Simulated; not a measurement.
Values are calculated unless marked as measured or tabulated.
Species: At2+. Configuration: [Hg] 6p3.

Code: a radial shooting solver on a logarithmic mesh with Libxc functionals. Model: scalar-relativistic Kohn-Sham, BLYP, spin-polarised, spherical densities, finite nucleus; open shells are filled with parallel spins first (spin-orbit coupling, left out, can overturn this in heavy ions); Fermi nuclear charge, rms radius 5.5391 fm.

Energy parts (hartree):
total: -22860.0433
kinetic: 26098.4814
electron-nucleus: -57206.0734
Hartree: 8659.1400
exchange-correlation: -411.5914

Orbitals (lengths in bohr, moments of r in powers of bohr; r(max) is where P^2 peaks):
| orbital | occ. | eigenvalue (hartree) | r(max) | <r> | <1/r> |
|---|---|---|---|---|---|
| 1s up | 1 | -3523.701 | 0.009302 | 0.01529 | 107.2 |
| 1s down | 1 | -3523.698 | 0.009302 | 0.01529 | 107.2 |
| 2s up | 1 | -639.4538 | 0.05433 | 0.06431 | 25.21 |
| 2s down | 1 | -639.4528 | 0.05433 | 0.06431 | 25.21 |
| 2p up | 3 | -544.2200 | 0.04555 | 0.05882 | 21.86 |
| 2p down | 3 | -544.2182 | 0.04555 | 0.05882 | 21.86 |
| 3s up | 1 | -156.5423 | 0.1533 | 0.1659 | 9.337 |
| 3s down | 1 | -156.5408 | 0.1533 | 0.1659 | 9.337 |
| 3p up | 3 | -129.5101 | 0.1542 | 0.1685 | 8.373 |
| 3p down | 3 | -129.5084 | 0.1542 | 0.1685 | 8.373 |
| 3d up | 5 | -103.1308 | 0.1257 | 0.1528 | 7.834 |
| 3d down | 5 | -103.1292 | 0.1257 | 0.1528 | 7.834 |
| 4s up | 1 | -37.38813 | 0.3434 | 0.3633 | 4.040 |
| 4s down | 1 | -37.38555 | 0.3434 | 0.3633 | 4.040 |
| 4p up | 3 | -28.53117 | 0.3636 | 0.3885 | 3.612 |
| 4p down | 3 | -28.52845 | 0.3636 | 0.3884 | 3.612 |
| 4d up | 5 | -18.65079 | 0.3684 | 0.4064 | 3.255 |
| 4d down | 5 | -18.64777 | 0.3684 | 0.4064 | 3.255 |
| 4f up | 7 | -7.84087 | 0.3274 | 0.4178 | 2.883 |
| 4f down | 7 | -7.83751 | 0.3274 | 0.4177 | 2.883 |
| 5s up | 1 | -7.54258 | 0.7357 | 0.7884 | 1.743 |
| 5s down | 1 | -7.53534 | 0.7358 | 0.7884 | 1.743 |
| 5p up | 3 | -4.98498 | 0.8192 | 0.8948 | 1.500 |
| 5p down | 3 | -4.97777 | 0.8194 | 0.8941 | 1.500 |
| 5d up | 5 | -2.14714 | 0.9648 | 1.122 | 1.170 |
| 5d down | 5 | -2.13232 | 0.9640 | 1.114 | 1.177 |
| 6s up | 1 | -1.38690 | 1.699 | 1.891 | 0.6809 |
| 6s down | 1 | -1.32524 | 1.682 | 1.881 | 0.6881 |
| 6p up | 3 | -0.87078 | 2.075 | 2.348 | 0.5389 |
| 6p down | 0 | -0.80385 | 2.068 | 2.379 | 0.5344 |
| 7s up | 0 | -0.41563 | 4.000 | 4.312 | 0.2954 |
| 6d up | 0 | -0.38414 | 3.091 | 3.599 | 0.3478 |

The highest occupied level is 6p up at -23.695 eV. Spin moment in Bohr magnetons: 3. The spin density at the nucleus is -16.42 e/bohr^3 (1s -1.60, 2s 0.53, 3s 0.57, 4s 0.30, 5s 1.15, 6s -17.38). Summed over all electrons, <r^2> = 54.34 bohr^2, which gives a Langevin (diamagnetic) susceptibility term of -43 x 10^-6 cm^3/mol. The density falls to 0.001 e/bohr^3 at r = 4.02 bohr.

Cost: the calculation behind this took 0.34 s of wall time on one thread (processor not recorded).
